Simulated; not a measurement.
Species: H3AlB, SMILES `[BH2][AlH-]` (charge -1, multiplicity 3).

Problem. Give a relaxed geometry from the program with B3LYP-D3(BJ)/def2-TZVPD.

Solution. One answer among several that fit: the end point of this relaxation (other conformers can exist; outside a Z-matrix the atoms follow the SMILES, hydrogens last).
Z-matrix (Å, degrees):
```
B
H 1 1.2074
H 1 1.2124 2 115.63
Al 1 2.0647 2 124.10 3 -179.68
H 4 1.6474 1 123.81 2 179.68
```
